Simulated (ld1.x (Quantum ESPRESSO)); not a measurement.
**niobium (Nb): PAW pseudisation with PBE, scalar-relativistic reference atom.**

ld1.x (Quantum ESPRESSO) 7.5 input, shortened:

```
&input
   title='Nb', zed=41., rel=1, dft='PBE', iswitch=3,
   config='[Kr] 4d4 5s0 5p0'
 /
 &inputp
   pseudotype=3, lpaw=.true., tm=.true., lloc=-1, rcloc=1.45,
   nlcc=.true., new_core_ps=.true.,
   which_augfun='PSQ', rmatch_augfun_nc=.true.
 /
6
5S  1  0   0.00   0.00  3.10  3.40  0.0
5S  1  0   0.00   0.05  3.10  3.40  0.0
4P  2  1   6.00   0.00  1.75  1.85  0.0
5P  3  1   0.00   0.00  1.75  1.85  0.0
4D  3  2   4.00   0.00  1.65  2.05  0.0
4D  3  2   0.00   0.35  1.65  2.05  0.0
 &test
   configts(1)='4p6 4d4 5s0 5p0'
 /
```

All-electron outer shells of the reference configuration (PBE, scalar-relativistic, ld1.x):

```
shell  level (eV)  outermost node (bohr)  outermost maximum (bohr)
   4s      -64.81                   0.53                      1.04
   4p      -40.97                   0.54                      1.12
   5s       -9.42                   1.40                      2.93
   4d       -9.31                   0.55                      1.49
   5p       -5.75                   1.61                      3.71
```

(1) Is the overlap operator S = 1 + Σ q|β⟩⟨β| positive definite (Bessel basis up to 400 Ry)?

## Answers

(1) No: its lowest eigenvalue is -0.097, in the s channel, so the generalised eigenproblem breaks down once the basis is large enough.

Its largest configuration-test error is -7.1 meV (4p6 4d3 5s0 5p0). Test run stopped at test 3 of 7 (negative rho).

The ghost test of this file was not conclusive. Its overlap operator is not positive definite in a basis up to 400 Ry (lowest eigenvalue s -0.10), so the file is unfit for use: the generalised eigenproblem breaks down once the basis is large enough, and its test numbers describe a broken file.

Time and hardware: the calculation behind this took 2.5 s of wall time on one thread (processor not recorded).
